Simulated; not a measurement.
Stepwise reaction of `C[Si](C)(N)Cl` with hydrogen chloride, as a gas-phase model of exchange steps in deposition or etching. ΔE in kJ/mol; ΔG adds harmonic PBE0-D4 terms to CCSD(T)/CBS, at 1 bar.

Isolated molecules relaxed with PBE0-D4/def2-TZVP; ΔE leaves out vibrations. CCSD(T)/CBS adds triple-zeta CCSD(T) − MP2 to the extrapolated MP2 energy (def2 sets, frozen cores). This one scheme is used for every species. Functionals use def2-TZVPP. B3LYP here is the variant with VWN-RPA as its local correlation; programs differ in this. One conformer a species, not always the lowest.

```csv
step,reaction,PBE-D4,B3LYP-D4,ωB97M-V,CCSD(T)/CBS,ΔG(400 K)
1,`C[Si](C)(N)Cl` + HCl → `C[Si](N)(Cl)Cl` + CH₄,-102.0,-105.5,-104.1,-102.7,-94.0
2,`C[Si](N)(Cl)Cl` + HCl → `N[Si](Cl)(Cl)Cl` + CH₄,-88.2,-91.1,-89.6,-88.4,-79.9
```

Question: By hand: ΔE of the 2 steps together at CCSD(T)/CBS.

Answer: (-102.7) + (-88.4) = -191.1 kJ/mol, or -95.6 kJ/mol a step.

In ΔE each step is higher than the one before. All are downhill at CCSD(T)/CBS. ΔG lies between -94.0 and -79.9 kJ/mol a step. PBE-D4 differs from CCSD(T)/CBS by 0.2 to 0.7 kJ/mol a step. Only this route is followed, and other bonds may react first. Isolated molecules leave out the surface, adducts and barriers. Largest T1 diagnostic: 0.009.

Wall-clock times of runs on species here (2 to 13 atoms): PBE-D4/def2-TZVPP single point (5 runs), 0.25 to 3.6 s each; PBE0-D4/def2-TZVP vibrational analysis (5 runs), 1.5 s to 4.1 min each. They ran on 2 to 4 threads of Arm Neoverse V1 or Arm Neoverse V2 (where recorded). Some hosts were shared, so the times are rough. The program was a development build.
